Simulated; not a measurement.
Input (CCSD(T)/def2-TZVPP):

Input:
```yaml
crystal:
  periodic: [false, false, false]
  atoms:
    - {symbol: B, position_ang: [-0.00000000, -0.00000000, -0.73649529]}
    - {symbol: N, position_ang: [0.00000000, 0.00000000, 0.52606806]}
basis:
  gaussian:
    orbitals: def2-TZVPP
magnetization: {spin_polarized: false}
correlation: {method: ccsd_t, electrons: outside_noble_gas}
```

Output:

```
Functional definition: HF
integrals: 0.03 GiB planned
395 factors; integrals over basis functions are off by at most 1.2e-3 eV
mean field: 0.08 GiB planned
mean field evaluation 1: about -2142.3039 eV, gradient 4.4e1 eV
mean field evaluation 2: about -2142.3074 eV, gradient 4.4e1 eV
mean field evaluation 4: about -2147.1422 eV, gradient 2.9e0 eV
mean field evaluation 8: about -2147.2437 eV, gradient 6.7e-1 eV
mean field evaluation 16: about -2147.2511 eV, gradient 3.1e0 eV
mean field evaluation 32: about -2147.2862 eV, gradient 2.9e-6 eV
mean field evaluation 64: about -2146.3656 eV, gradient 2.2e-1 eV
mean field evaluation 96: about -2147.1871 eV, gradient 3.5e0 eV
mean field evaluation 128: about -2146.3128 eV, gradient 2.8e0 eV
mean field evaluation 160: about -2147.2862 eV, gradient 2.6e-4 eV
mean field evaluation 192: about -2140.5951 eV, gradient 3.0e-2 eV
mean field evaluation 224: about -2147.2486 eV, gradient 5.7e-1 eV
mean field -2147.28623582 eV, -78.9113136836 hartree, gradient 2.9e-6 eV, S^2 0.000000; 12 other end points of the search recorded, 0 dependent functions left out; unrestricted orbitals would lower it
mean field evaluation 256: about -2147.4291 eV, gradient 1.2e1 eV
mean field evaluation 288: about -2147.2862 eV, gradient 1.6e-2 eV
determinant -2147.28623582 eV, -78.9113136836 hartree, with singles and doubles -2156.16705270 eV, -79.2376776841 hartree
determinant -2147.25961867 eV, -78.9103355214 hartree, with singles and doubles -2156.22489167 eV, -79.2398032272 hartree
determinant -2146.36589129 eV, -78.8774916457 hartree, with singles and doubles -2153.16144373 eV, -79.1272235917 hartree
determinant -2147.28623582 eV, -78.9113136836 hartree, with singles and doubles -2156.17096736 eV, -79.2378215454 hartree
determinant -2147.25961867 eV, -78.9103355214 hartree, with singles and doubles -2156.10915318 eV, -79.2355499161 hartree
mean field evaluation 320: about -2147.2165 eV, gradient 7.5e-1 eV
mean field evaluation 352: about -2150.0731 eV, gradient 1.8e-2 eV
mean field evaluation 384: about -2147.2596 eV, gradient 3.9e-3 eV
mean field evaluation 416: about -2149.9021 eV, gradient 3.9e0 eV
unrestricted determinant -2150.07309710 eV, -79.0137289464 hartree, S^2 1.1373
2 core orbitals not correlated
reference -2147.25961867 eV, -78.9103355214 hartree; 4, 4 occupied and 56, 56 virtual orbitals, 395 factors
second order -9.10016429 eV of doubles, -0.00000000 eV of singles
coupled cluster: 0.10 GiB planned
cycle   1  -8.84953875 eV  change   -4.2e-6 eV  update   2.0e-6
coupled cluster: 0.10 GiB planned
perturbative correction -0.92801252 eV, -0.0341038309 hartree
Total energy: -2157.03716993 eV, -79.2696539027 hartree
```

This is an excited singlet: at this geometry the triplet lies 0.76 eV lower at wB97M-V/def2-TZVPD, though in experiment the two states of BN are nearly degenerate. The singlet has strong multireference character (T1 diagnostic 0.082), and the coupled-cluster reference (−2147.2596 eV) is a saddle point of restricted Hartree–Fock, not its lowest solution (−2147.2862 eV).
